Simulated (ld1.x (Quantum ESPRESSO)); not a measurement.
**Plane-wave convergence, TM potential for lanthanum (La)**

La, norm-conserving Troullier–Martins (Kleinman–Bylander form), made with ld1.x (Quantum ESPRESSO) 7.5 (PBE, scalar-relativistic). Core [Kr] 4d10, reference 4f0 5s2 5p6 5d0 6s0 6p0 (charge +3). Waves: 5s (bound): rc 2.10 bohr; 5p (bound): rc 2.80 bohr; 5d (bound, empty): rc 2.95 bohr; 4f (bound, empty): rc 1.00 bohr. Local part: all-electron potential smoothed inside 2.50 bohr (lloc = -2). Core correction: none.

The pseudo-atom Hamiltonian at the reference potential is diagonalised in spherical Bessel functions j_l(qr) that vanish at 20 bohr, with q² up to the cutoff. All-electron valence levels (Ry): 5s -4.5323, 6s -1.4934, 5p -3.2885, 6p -1.1659, 5d -1.7165, 4f -2.0071.

Task: How do the lowest levels (Ry) of each channel move with the cutoff, and are there ghosts?

Result:

```csv
cutoff (Ry),s #1,s #2,s #3,s #4,p #1,p #2,p #3,d #1,f #1,f #2,Σ f·Δε (mRy)
8,-4.4403,-2.1040,-1.0090,-0.5526,-3.2767,-1.1704,-0.5957,-1.6882,-0.7328,-0.4222,255.6
10,-4.4651,-2.2955,-1.1015,-0.5838,-3.2866,-1.1802,-0.6003,-1.7082,-0.7381,-0.4246,146.6
12,-4.4941,-2.4411,-1.1643,-0.6036,-3.2874,-1.1829,-0.6018,-1.7148,-0.7409,-0.4260,83.7
18,-4.5214,-2.5390,-1.2055,-0.6165,-3.2883,-1.1833,-0.6021,-1.7165,-0.7436,-0.4273,23.6
21,-4.5216,-2.5395,-1.2056,-0.6165,-3.2885,-1.1833,-0.6021,-1.7165,-0.7442,-0.4276,21.9
25,-4.5228,-2.5446,-1.2070,-0.6169,-3.2886,-1.1834,-0.6021,-1.7165,-0.7452,-0.4280,19.2
30,-4.5270,-2.5598,-1.2114,-0.6181,-3.2886,-1.1834,-0.6021,-1.7165,-0.7466,-0.4287,10.6
35,-4.5306,-2.5718,-1.2149,-0.6190,-3.2886,-1.1834,-0.6021,-1.7165,-0.7485,-0.4296,3.5
45,-4.5319,-2.5761,-1.2161,-0.6194,-3.2886,-1.1834,-0.6021,-1.7165,-0.7533,-0.4319,0.9
50,-4.5319,-2.5763,-1.2161,-0.6194,-3.2886,-1.1834,-0.6021,-1.7165,-0.7560,-0.4332,0.8
55,-4.5321,-2.5767,-1.2162,-0.6194,-3.2886,-1.1834,-0.6021,-1.7165,-0.7594,-0.4349,0.6
400,-4.5324,-2.5776,-1.2165,-0.6195,-3.2886,-1.1834,-0.6021,-1.7165,-2.0069,-0.6611,0.0
```

Result: ghost state, extra bound levels that the all-electron valence spectrum of the same l lacks: s at -35.1 eV (a true bound ghost makes a file unfit for plane-wave use); 10 mRy is reached at 35 Ry and 1 mRy at 45 Ry.

The cutoffs count occupied waves only; the empty 4f level needs 230 Ry at the loose tolerance. 6 of 7 tests not solved or not reliable.

The run behind this took 5.1 s of wall time on one thread (processor not recorded).
